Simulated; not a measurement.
Computed order of ionisation of antimony. At each step one electron was removed from each of the four highest sub-shells of the ion before, moves of one valence electron (up to charge 6) and the configuration listed by NIST were tried, and the lowest configuration was kept. Code: a radial shooting solver on a logarithmic mesh with Libxc functionals. Model: scalar-relativistic Kohn-Sham, PBEsol, spin-polarised, spherical densities, finite nucleus; Fermi nuclear charge, rms radius of each element as measured or else 0.836 A^(1/3) + 0.57 fm. Open shells are filled with parallel spins first.

| species | lowest configuration found | NIST configuration | margin to the next tried (eV) | IE (eV) | NIST IE (eV) | kind |
|---|---|---|---|---|---|---|
| Sb | [Kr] 4d10 5s2 5p3 | same | 8.132 | 8.985 | 8.608 | exp. |
| Sb+ | [Kr] 4d10 5s2 5p2 | same | 6.413 | 16.566 | 16.63 | exp. |
| Sb2+ | [Kr] 4d10 5s2 5p1 | same | 7.537 | 24.699 | 25.324 | exp. |
| Sb3+ | [Kr] 4d10 5s2 | same | 8.984 | 43.971 | 43.80 | exp. |
| Sb4+ | [Kr] 4d10 5s1 | same | 10.972 | 55.677 | 55.0 | semi-emp. |
| Sb5+ | [Kr] 4d10 | same | 29.481 | 99.525 | 99.51 | exp. |
| Sb6+ | [Kr] 4d9 | same | 34.753 | 119.93 | 117 | theory |
| Sb7+ | [Kr] 4d8 | same | 70.854 | 141.16 | 139 | theory |
| Sb8+ | [Kr] 4d7 | same | 71.839 | 163.12 | 162 | theory |
| Sb9+ | [Kr] 4d6 | same | 72.806 | 185.73 | 185 | theory |
| Sb10+ | [Kr] 4d5 | same | 73.748 | 215.72 | 214 | theory |
| Sb11+ | [Kr] 4d4 | same | 67.825 | 240.46 | 238 | theory |
| Sb12+ | [Kr] 4d3 | same | 69.724 | 265.83 | 265 | theory |
| Sb13+ | [Kr] 4d2 | same | 71.724 | 291.78 | 292 | theory |

Reference values: NIST Atomic Spectra Database (exp. = measured, semi-emp. = semi-empirical, theory = theoretical value adopted there). Open shells are spherical and high-spin; term and fine-structure splittings are not resolved. Spin-orbit splitting is averaged out at the scalar-relativistic level.

Run times: 15 timed runs behind this needed 0.25 to 6.7 s of wall time each (median 0.32 s), on one thread (processor not recorded).
